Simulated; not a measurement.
A set of 12 reactions (group exchange), with CCSD(T)/CBS values in kJ/mol:

```csv
reaction,ΔE
`[F][GeH2][SiH3]` + `C#CF` → `FC#[C][GeH2][SiH3]` + H–F,20.6
`[SiH3][GeH2][SiH2][GeH2][GeH3]` + `CF` → `F[CH2][GeH2][GeH3]` + `[SiH3][GeH2][SiH3]`,64.5
`BOC=C` + `C#C[CH](O)[GeH3]` → `B[CH](O)[GeH3]` + `C#COC=C`,198.6
`[AlH2][O]CS[SiH3]` + `C=C(F)F` → `FC(F)=[CH][AlH2]` + `OCS[SiH3]`,131.9
`[OH][Al]([Br])[O][SiH3]` + `CC1=CC1` → `[SiH3][O][AlH][Br]` + `CC1=C(O)C1`,206.5
`S[SiH2][SeH]` + `C#CC(N)C=C` → `C=CC(N)[SeH]` + `C#C[SiH2]S`,39.5
`[F][Ga]([Br])[Br]` + `CBr` → `[Br][Ga]([Br])[Br]` + `CF`,-10.0
`OBCl` + `C#C` → `C#CBO` + HCl,46.4
`OB(O)[Te][SiH3]` + `O=Cc1ccc[nH]1` → `OB(O)c1ccc[nH]1` + `O=C[Te][SiH3]`,33.2
`C[CH2][In]([OH])[SH]` + `COCS` → `[OH][In]([SH])[SH]` + `CCCOC`,-116.8
`CB(S)C(N)F` + `CC(=N)O` → `CB(O)S` + `CC(=N)C(N)F`,-113.6
`N[SiH2][SiH2][SeH]` + `CC(C)=N` → `CC(=N)C[SeH]` + `N[SiH2][SiH3]`,114.0
```

Program: an electronic-structure code. Geometries: PBE0-D4/def2-TZVP. ΔE: electronic, gas phase. CCSD(T)/CBS adds triple-zeta CCSD(T) − MP2 to the extrapolated MP2 energy (def2 sets, frozen cores). This one scheme is used for every species. Functionals use def2-TZVPP. B3LYP here is the variant with VWN-RPA as its local correlation; programs differ in this. Elements past krypton have def2 core potentials. For Br, Ga, Ge, In, Se, Te outer-core shells are correlated without core-valence functions, which leaves a few kJ/mol of doubt a bond. Scalar relativity is left out up to krypton. Each species was taken in one conformer, which may not be the lowest. Close contacts that the SMILES don't draw, and that count in the energies: S···Al 2.50 Å in `[AlH2][O]CS[SiH3]`.

Task: Give the mean, mean absolute and largest difference (level minus CCSD(T)/CBS, kJ/mol) for: PBE-D4, r2SCAN-D4, PBE0-D4, B3LYP-D4, ωB97X-V, ωB97M-V, B2PLYP, PBE, r2SCAN, MP2/def2-TZVPP, CCSD(T)/def2-TZVPP, MP2/def2-QZVPP, MP2/CBS(def2), CCSD/CBS(def2). (Estimate.)

Result: Computed: 
```tsv
level	mean	mean absolute	largest
PBE-D4	-2.7	9.1	-30.5
r2SCAN-D4	-0.5	5.4	-18.6
PBE0-D4	-1.4	7.5	-21.9
B3LYP-D4	-0.8	5.0	14.9
ωB97X-V	0.0	5.8	-14.5
ωB97M-V	-0.4	4.7	11.5
B2PLYP	-0.9	4.1	12.9
PBE	-3.6	10.3	-29.8
r2SCAN	-0.7	5.6	-18.5
MP2/def2-TZVPP	0.2	3.0	-7.1
CCSD(T)/def2-TZVPP	-1.6	2.2	-6.9
MP2/def2-QZVPP	1.3	2.8	5.7
MP2/CBS(def2)	1.8	3.0	6.6
CCSD/CBS(def2)	0.4	2.3	5.2
```

The largest T1 diagnostic in the set is 0.016, for `O=C[Te][SiH3]` (customary mark 0.02).

CCSD(T)/CBS is a level of theory with its own doubt, and the functionals carry their triple-zeta basis error, so these figures describe this set and don't rank the functionals.

Wall-clock times of runs on species here (2 to 17 atoms): PBE-D4/def2-TZVPP single point (47 runs), 0.2 to 8.5 s each on 2 to 4 threads, plus one NVIDIA H100 GPU for 5 of the runs; wB97X-V/def2-TZVPP single point (47 runs), 0.4 to 17 s each on 2 to 4 threads, plus one NVIDIA H100 GPU for 5 of the runs; CCSD(T)/def2-QZVPP single point (8 runs), 0.75 s to 4.8 min each on 2 threads, plus one NVIDIA H100 GPU for 3 of the runs; PBE0-D4/def2-TZVP vibrational analysis (31 runs), 1.2 s to 9.3 min each on 2 to 4 threads, plus one NVIDIA H100 GPU for one of the runs. They ran on various AMD EPYC, Arm Neoverse and Intel Xeon processors (where recorded). Some hosts and some GPUs were shared with other jobs. The program was a development build.
